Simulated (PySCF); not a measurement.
The aim was a calculation of C2H4O2, triplet, at a GFN2-xTB geometry (a higher spin typed on purpose: for a closed-shell molecule this is an excited state) with CCSD/3-21G (PySCF).

Here is a job for PySCF.
```python
from pyscf import gto, scf, cc

mol = gto.M(
    atom='''
C 
C  1 1.593587
O  2 1.365696 1 109.798219
O  2 1.284485 3 124.745628 1 -128.840275
H  1 1.083204 2 107.749076 4 -50.829564
H  1 1.090376 5 110.535231 2 -121.629789
H  1 1.086239 5 112.150934 6 -124.782156
H  3 0.973808 2 112.063831 4 -31.181268
''',
    basis='3-21g',
    spin=2,
    verbose=3,
)

mf = scf.UHF(mol)
mf.max_cycle = 2
mf.kernel()

mycc = cc.CCSD(mf)
mycc.kernel()
print('E(CCSD) = %.10f' % mycc.e_tot)
```

The log (banner, timings and long lists left out):

```
SCF not converged.
SCF energy = -226.303916753944 after 2 cycles  <S^2> = 2.0057742  2S+1 = 3.003847
E(UCCSD) = -226.8122478037952  E_corr = -0.5083310498512421
E(CCSD) = -226.8122478038
```

### Question
What went wrong, and how is it mended?

### Answer
The correlated step ran on an unconverged SCF. The run doesn't converge: `SCF not converged.`. Mend: converge the SCF first.
```diff
 mf = scf.UHF(mol)
-mf.max_cycle = 2
 mf.kernel()
```
The mended run converges to -226.81468 Eh.
